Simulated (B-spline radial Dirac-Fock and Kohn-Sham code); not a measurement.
# Ionisation energies of radium ions, computed and tabulated

Model: Dirac-Fock ΔSCF + Breit + QED. Program: a radial finite-basis atomic code. Each value is the difference of the configuration-average energies of two neighbouring ions in their tabulated ground configurations. Electron correlation is not included. NIST's values refer to the lowest levels; many for high charge states are themselves semi-empirical or theoretical. Where a p, d or f shell is open in either ion the computed value averages over both j values and all terms, while the table refers to the lowest levels; that difference holds spin-orbit splitting (largest in heavy or highly charged ions), term energies where several electrons share open shells, and correlation, and it can reach 10 % or more.

```tsv
ion	configuration	computed (eV)	NIST (eV)	kind	NIST − computed (eV)
Ra⁴¹⁺	[Kr] 4d10 4f1	1862.4	1880 ± 100	theoretical	+17.60
Ra⁴²⁺	[Kr] 4d10	2224.9	2208 ± 4	theoretical	-16.90
Ra⁴³⁺	[Kr] 4d9	2291.5	2271 ± 4	theoretical	-20.51
Ra⁴⁴⁺	[Kr] 4d8	2358.7	2338 ± 4	theoretical	-20.74
Ra⁴⁵⁺	[Kr] 4d7	2426.6	2409 ± 4	theoretical	-17.59
Ra⁴⁶⁺	[Kr] 4d6	2495.1	2477 ± 4	theoretical	-18.07
Ra⁴⁷⁺	[Kr] 4d5	2564.2	2544 ± 4	theoretical	-20.18
Ra⁴⁸⁺	[Kr] 4d4	2633.9	2662 ± 4	theoretical	+28.09
Ra⁴⁹⁺	[Kr] 4d3	2704.3	2731 ± 4	theoretical	+26.73
Ra⁵⁰⁺	[Kr] 4d2	2775.2	2806 ± 4	theoretical	+30.75
Ra⁵¹⁺	[Kr] 4d1	2846.9	2876 ± 4	theoretical	+29.15
Ra⁵²⁺	[Ar] 3d10 4s2 4p6	3235.2	3155 ± 4	theoretical	-80.24
Ra⁵³⁺	[Ar] 3d10 4s2 4p5	3306.5	3224 ± 5	theoretical	-82.46
Ra⁵⁴⁺	[Ar] 3d10 4s2 4p4	3378.2	3298 ± 5	theoretical	-80.16
Ra⁵⁵⁺	[Ar] 3d10 4s2 4p3	3450.3	3368 ± 5	theoretical	-82.33
Ra⁵⁶⁺	[Ar] 3d10 4s2 4p2	3523.0	3682 ± 5	theoretical	+159.03
Ra⁵⁷⁺	[Ar] 3d10 4s2 4p1	3596.1	3762 ± 6	theoretical	+165.92
Ra⁵⁸⁺	[Ar] 3d10 4s2	3959.3	3959 ± 6	theoretical	-0.33
Ra⁵⁹⁺	[Ar] 3d10 4s1	4038.7	4040 ± 4	semi-empirical	+1.25
```

**Question.** Where in this range is the largest relative jump, and why?

**Answer.** From Ra⁴¹⁺ (1862.4 eV) to Ra⁴²⁺ (2224.9 eV), a factor of 1.19. The configuration goes from [Kr] 4d10 4f1 to [Kr] 4d10, so the next electron comes out of a deeper subshell.
